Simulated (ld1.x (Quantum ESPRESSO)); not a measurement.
**Bi (Z = 83): what ld1.x (Quantum ESPRESSO) 7.5 does with a changed input**

Command:

```bash
ld1.x < Bi.in > Bi.out
```

Input:

```
&input
   title='Bi', zed=83., rel=2, dft='REVPBE', iswitch=3,
   config='[Xe] 4f14 5d10 6s1.5 6p3.5', rel_dist='average',
   nld=5, rlderiv=2.45, eminld=-4.0, emaxld=5.0, deld=0.02
 /
 &inputp
   pseudotype=3, lpaw=.true., tm=.true., lloc=-2, rcloc=1.35,
   nlcc=.true., new_core_ps=.true., rcore=1.30,
   which_augfun='BESSEL', rmatch_augfun=1.30,
   file_pseudopw='Bi.UPF', file_wfcaegen='ae.wfc', file_wfcncgen='nc.wfc', file_beta='beta', file_chi='chi', file_wfcusgen='us.wfc'
 /
6
6S  1  0   1.50   0.00  1.65  1.80  0.0
6S  1  0   0.00   0.20  1.65  1.80  0.0
6P  2  1   3.50   0.00  1.95  2.15  0.0
6P  2  1   0.00   0.05  1.95  2.15  0.0
5D  3  3  10.00   0.00  1.65  2.25  0.0
5D  3  2   0.00  -0.15  1.65  2.25  0.0
 &test
   configts(1)='5d10 6s1.5 6p3.5'
 /
```

Output:

```
Program LD1 v.7.5

 %%%%%%%%%%%%%%%%%%%%%%%%%%%%%%%%%%%%%%%%%%%%%%%%%%%%%%%%%%%%%%%%%%%%%%%%%%%%%%
     Error in routine read_psconfig (5):
     ps-label wrong?
 %%%%%%%%%%%%%%%%%%%%%%%%%%%%%%%%%%%%%%%%%%%%%%%%%%%%%%%%%%%%%%%%%%%%%%%%%%%%%%

     stopping ...
```

Task: This input was made by a single change from one that runs to its end. What was changed?

Result: The change: angular momentum of 5D typed wrongly. The program refuses the input: "read_psconfig: ps-label wrong?".
